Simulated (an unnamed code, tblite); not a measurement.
Cost and result up the ladder for C35H36, a nanocrystal cut from cubic diamond (71 atoms). Total charge 0; singlet. Geometry: PBE-D4/def2-SVP.

Cartesian coordinates in Å:
```
C -0.910 1.506 1.808
C 1.451 0.694 1.943
C -0.274 -0.202 3.553
C -1.725 -0.896 1.608
C 0.637 -1.708 1.744
C 0.807 2.381 0.213
C -1.575 3.203 0.061
C -2.381 0.820 -0.152
C -0.664 1.695 -1.747
C 3.191 1.563 0.335
C 2.383 -0.818 0.122
C 1.739 0.868 -1.609
C 0.000 0.000 0.000
C -0.809 -2.383 -0.182
C -1.465 -0.666 -1.943
C 0.938 -1.493 -1.805
C -3.191 -1.563 -0.335
C 1.575 -3.203 -0.061
C 0.274 0.202 -3.553
C 0.195 1.030 2.770
C -0.461 2.746 1.010
C 1.941 1.920 1.148
C -1.273 0.363 0.828
C 1.135 -0.465 0.967
C -0.607 -1.334 2.574
C -2.077 -2.020 0.614
C 0.325 -2.846 0.752
C 0.477 1.255 -0.798
C -1.908 2.070 -0.918
C -2.722 -0.331 -1.118
C -0.976 0.559 -2.740
C 2.858 0.431 -0.645
C 2.044 -1.970 -0.844
C 1.388 -0.255 -2.604
C -0.339 -1.153 -0.998
H -1.822 1.761 2.396
H 2.261 0.357 2.631
H -1.168 0.051 4.163
H 0.519 -0.530 4.260
H -2.634 -0.631 2.197
H 1.450 -2.036 2.432
H 1.147 3.274 -0.361
H -2.480 3.483 0.642
H -1.254 4.108 -0.497
H -3.287 1.078 0.444
H -0.318 2.590 -2.313
H 4.013 1.250 1.015
H 3.552 2.455 -0.221
H 3.190 -1.150 0.816
H 2.075 1.767 -2.176
H -1.049 -3.202 -0.899
H -1.703 -1.493 -2.652
H 0.690 -2.316 -2.515
H -4.110 -1.322 0.243
H -3.455 -2.384 -1.037
H 2.383 -3.555 0.616
H 1.350 -4.037 -0.760
H 0.611 1.083 -4.141
H 0.038 -0.604 -4.281
H 0.439 1.856 3.474
H -0.213 3.562 1.724
H 2.175 2.741 1.862
H -0.948 -2.232 3.135
H -2.410 -2.914 1.187
H -0.022 -3.736 1.324
H -2.716 2.395 -1.611
H -3.526 0.007 -1.809
H -1.790 0.891 -3.422
H 3.761 0.167 -1.239
H 2.951 -2.221 -1.437
H 2.299 -0.515 -3.187
```

The unnamed code on 2 threads of AMD EPYC 7R13 on a shared host and a share (18 GiB) of an NVIDIA H100 80GB HBM3; xTB runs through tblite. Times are rough, summed over both states, and most runs start from the orbitals of an earlier one. PBE0-D4/def2-SVP serves as the yardstick here, not as an exact answer. The other state is a triplet.

The xTB rows come from tblite. Single mean-field runs in def2-SVP are fitted with def2-universal-jkfit. HOMO above LUMO, or a gap near zero within one spin, warns that the state may not be the lowest or that an electron is smeared out.

xTB has no spin-polarisation term.

| level | functions | wall time | vertical triplet (eV) | difference from PBE0-D4/def2-SVP (eV) | remarks |
| --- | --- | --- | --- | --- | --- |
| GFN2-xTB | 176 | – | 9.85 | 3.07 | – |
| GFN1-xTB | 212 | – | 7.97 | 1.19 | – |
| PBE-D4/def2-SVP | 670 | 51 s | 5.75 | -1.04 | gap within one spin near zero (triplet) |
| PBE0-D4/def2-SVP | 670 | 53 s | 6.78 | 0.00 | – |
